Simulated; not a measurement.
All-electron atom: Pa LI in [Kr] 4d5. Method: Dirac Kohn-Sham, PBE, spin-unpolarised, spherical densities, point nucleus; open shells are shared between the two j in proportion to 2j + 1; computed with a radial shooting solver on a logarithmic mesh with Libxc functionals.

Radial electron density D(r) = 4 pi r^2 rho(r):

```
   r/bohr * D(r) (the largest magnitude, 174, reaches the edge; | marks zero)
 0.002048 |                *
 0.002603 |                     *
 0.003309 |                          *
 0.004207 |                                *
 0.005305 |                                     *
 0.006744 |                                          *
 0.008573 |                                           *
   0.0109 |                                           *
  0.01385 |                                        *
  0.01761 |                                      *
  0.02239 |                                        *
  0.02824 |                                             *
   0.0359 |                                                    *
  0.04563 |                                                      *
  0.05801 |                                                *
  0.07375 |                                          *
  0.09375 |                                              *
   0.1182 |                                                  *
   0.1503 |                                         *
   0.1911 |                        *
   0.2429 |                   *
   0.3088 |                   *
   0.3925 |           *
    0.495 |  *
   0.6293 *
      0.8 *
    1.017 *
```

D(r) has 4 maxima, at r = 0.00899, 0.0425, 0.117, 0.281 bohr, and minima at 0.0183, 0.0761, 0.239 bohr, inside which lie 2.07, 10.92, 29.51 electrons.

Run time: the calculation behind this took 0.12 s (wall time) on one thread (processor not recorded).
